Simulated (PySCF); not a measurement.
# Ionisation energy along the 11-electron series

Calculated with PySCF 2.14 and a two-component X2C-1e Hamiltonian (Gaussian nucleus, no Breit or QED terms), each ion in its own even-tempered basis scaled to its charge; GMP2 freezes 1s2 and drops the highest virtual spinors. Values in eV. NIST values: (m) measured, (s) semi-empirical, (t) theoretical.

| ion | configuration | GHF (spin-free) | GMP2 (spin-free) | GHF (screened spin-orbit) | GMP2 (screened spin-orbit) | NIST |
| --- | --- | --- | --- | --- | --- | --- |
| Ac⁷⁸⁺ | [Ne] 3s1 | 11212.9 | 11213.8 | 11210.8 | 11211.7 | 11200 ± 120 (t) |
| Th⁷⁹⁺ | [Ne] 3s1 | 11529.7 | 11530.6 | 11527.4 | 11528.3 | 11510 ± 140 (t) |
| Pa⁸⁰⁺ | [Ne] 3s1 | 11852.8 | 11853.7 | 11850.4 | 11851.3 | 11840 ± 150 (t) |

Between Z = 89 and Z = 91 the GMP2 (screened spin-orbit) value grows as Z to the power 2.50.
